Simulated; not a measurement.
Molecule: C₃H (charge +1, singlet). 
Geometry from a B3LYP-D3(BJ)/def2-TZVP optimisation:
```xyz
4

H      0.0000     0.0000    -2.2223
C      0.0000     0.0000    -1.1414
C      0.0000     0.0000     0.0871
C      0.0000     0.0000     1.4247
```
Charge +1, spin multiplicity 1.

Quantity: vertical electron affinity (to the doublet state of charge +0; a negative value means that the extra electron is unbound and the number depends on the basis; each state is the SCF solution reached for its spin; the UHF <S^2> is 1.04 for the doublet (pure: 0.75); for the doublet the Hartree-Fock reference is unstable and T1 is 0.051; for the singlet the Hartree-Fock reference is unstable and T1 is 0.022), in eV. Cores are frozen in MP2, double hybrids, RPA and coupled cluster. Open shells: UHF or UKS. Spin-orbit coupling is left out. No relativistic terms. 

| level | program | vertical electron affinity (eV) |
|---|---|---|
| SVWN5/def2-TZVPD | unnamed code | … |
| PBE/def2-TZVPD | unnamed code | 9.17 |
| r2SCAN/def2-TZVPD | unnamed code | … |
| B3LYP/def2-TZVPD | unnamed code | 9.27 |
| PBE0/def2-TZVPD | unnamed code | … |
| BHLYP/def2-TZVPD | unnamed code | 9.30 |
| CAM-B3LYP/def2-TZVPD | unnamed code | 9.37 |
| wB97M-V/def2-TZVPD | unnamed code | 9.10 |
| wB97X-V/def2-TZVPD | unnamed code | 9.24 |
| wB97X/def2-TZVPD | unnamed code | 9.31 |
| CCSD/aug-cc-pVDZ | unnamed code | 8.98 |
| CCSD/aug-cc-pVTZ | unnamed code | … |
| CCSD(T)/aug-cc-pVDZ | unnamed code | 8.81 |
| CCSD(T)/aug-cc-pVTZ | unnamed code | 8.95 |

Task: What belongs in the gaps?

Result: 
- SVWN5/def2-TZVPD, vertical electron affinity (eV): 9.28
- r2SCAN/def2-TZVPD, vertical electron affinity (eV): 9.36
- PBE0/def2-TZVPD, vertical electron affinity (eV): 9.32
- CCSD/aug-cc-pVTZ, vertical electron affinity (eV): 9.11
